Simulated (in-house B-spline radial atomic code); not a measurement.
Ionisation energies with and without relativity, with size and susceptibility from the Dirac run. Dirac energy differences include first-order Breit, QED and recoil terms. NIST's values go from ground level to ground level; the uncertainty of those that are theory runs from under 0.1 % in few-electron ions to several per cent in heavy many-electron ones. Computed with a radial B-spline atomic code at the basis-set limit: non-relativistic Hartree-Fock and Dirac-Hartree-Fock, averages of the configuration (point nuclei without relativity, finite nuclei with it).

For ions that NIST doesn't list, the configuration is carried over from the isoelectronic series.

```csv
ion,configuration,configuration after,ionisation non-relativistic (eV),ionisation Dirac Breit and QED (eV),tabulated value (eV),tabulated kind,radius at density 0.001 (bohr),diamagnetic susceptibility (10⁻⁶ cm³/mol)
F,[He] 2s2 2p5,[He] 2s2 2p4,17.124,17.108,17.42282,measured,3.035,-8.1
P,[Ne] 3s2 3p3,[Ne] 3s2 3p2,8.844,8.830,10.48669,measured,4.272,-24.629
S,[Ne] 3s2 3p4,[Ne] 3s2 3p3,?,?,?,measured,?,?
Cu,[Ar] 3d10 4s1,[Ar] 3d10,6.408,6.560,7.72638,measured,4.113,-25.148
Gd,[Xe] 4f7 5d1 6s2,[Xe] 4f7 5d1 6s1,4.836,5.196,6.1498,measured,5.325,-68.727
Er,[Xe] 4f12 6s2,[Xe] 4f12 6s1,4.706,5.028,6.1077,measured,5.216,-63.22
Pt,[Xe] 4f14 5d9 6s1,[Xe] 4f14 5d9,5.833,7.450,8.95883,measured,4.362,-48.563
Ra,[Rn] 7s2,[Rn] 7s1,?,?,?,measured,?,?
Am,[Rn] 5f7 7s2,[Rn] 5f7 7s1,?,?,?,measured,?,?
Bk,[Rn] 5f9 7s2,[Rn] 5f9 7s1,4.315,5.127,6.19785,measured,5.225,-77.085
Fl,[Rn] 5f14 6d10 7s2 7p2,[Rn] 5f14 6d10 7s2 7p1,5.887,6.228,-,-,4.819,-74.59
```

Question: Fill in the row of S.

Answer: ionisation non-relativistic (eV): 10.694; ionisation Dirac Breit and QED (eV): 10.678; tabulated value (eV): 10.36001; radius at density 0.001 (bohr): 4.075; diamagnetic susceptibility (10⁻⁶ cm³/mol): -23.21.

Question: Fill in the row of Ra.

Answer: ionisation non-relativistic (eV): 3.907; ionisation Dirac Breit and QED (eV): 4.351; tabulated value (eV): 5.278424; radius at density 0.001 (bohr): 5.572; diamagnetic susceptibility (10⁻⁶ cm³/mol): -92.321.

Question: Fill in the row of Am.

Answer: ionisation non-relativistic (eV): 4.245; ionisation Dirac Breit and QED (eV): 4.997; tabulated value (eV): 5.97381; radius at density 0.001 (bohr): 5.292; diamagnetic susceptibility (10⁻⁶ cm³/mol): -80.148.

Run times: 44 timed runs behind this needed 0.03 to 3.2 s of wall time each (median 0.51 s), on one thread (processor not recorded).
